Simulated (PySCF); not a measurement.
Electron correlation in Mg (magnesium, neutral)

[Ne] 3s1 3p1, high-spin 3P determinant (an excited configuration). Computed with PySCF 2.14 in aug-cc-pCVTZ-DK (8s7p5d3f, 75 functions), with the spin-free X2C one-electron Hamiltonian (Gaussian nucleus). Frozen: [Ne]; 2 electrons correlated.

With two correlated electrons CCSD is exact within the correlated space (frozen core and kept virtual orbitals).

```csv
level,correlation energy (mhartree)
CCSD,-4.42
```

Diagnostics: T1 = 0.0067, D1 = 0.0115, largest double amplitude 0.035.

Cost of the coupled-cluster step: of the order of 4 core-seconds, for 2 correlated electrons.

Iterations:

```
CC2 = 0
CCSD nocc = (np.int64(2), np.int64(0)), nmo = (70, 70)
frozen orbitals [[0, 1, 2, 3, 4], [0, 1, 2, 3, 4]]
max_cycle = 100
direct = 0
conv_tol = 1e-08
conv_tol_normt = 1e-06
diis_space = 8
diis_start_cycle = 0
Init t2, MP2 energy = -0.00236983910239567
Init E_corr(UCCSD) = -0.00236983910300928
cycle = 1  E_corr(UCCSD) = -0.00337004052256836  dE = -0.00100020142  norm(t1,t2) = 0.0244892
cycle = 2  E_corr(UCCSD) = -0.00385184545138269  dE = -0.000481804929  norm(t1,t2) = 0.0134635
cycle = 3  E_corr(UCCSD) = -0.00441949313168054  dE = -0.00056764768  norm(t1,t2) = 0.00773259
cycle = 4  E_corr(UCCSD) = -0.00441659809286457  dE = 2.89503882e-06  norm(t1,t2) = 0.000965053
cycle = 5  E_corr(UCCSD) = -0.00441913728863596  dE = -2.53919577e-06  norm(t1,t2) = 0.000144223
cycle = 6  E_corr(UCCSD) = -0.00441811192398715  dE = 1.02536465e-06  norm(t1,t2) = 2.28193e-05
cycle = 7  E_corr(UCCSD) = -0.00441861367481053  dE = -5.01750823e-07  norm(t1,t2) = 5.97928e-06
cycle = 8  E_corr(UCCSD) = -0.00441843840278118  dE = 1.75272029e-07  norm(t1,t2) = 2.37766e-06
cycle = 9  E_corr(UCCSD) = -0.00441845361439491  dE = -1.52116137e-08  norm(t1,t2) = 2.17459e-07
cycle = 10  E_corr(UCCSD) = -0.00441845013319505  dE = 3.48119986e-09  norm(t1,t2) = 6.04149e-08
UCCSD converged
E(UCCSD) = -199.8577302009621  E_corr = -0.004418450133195051
```
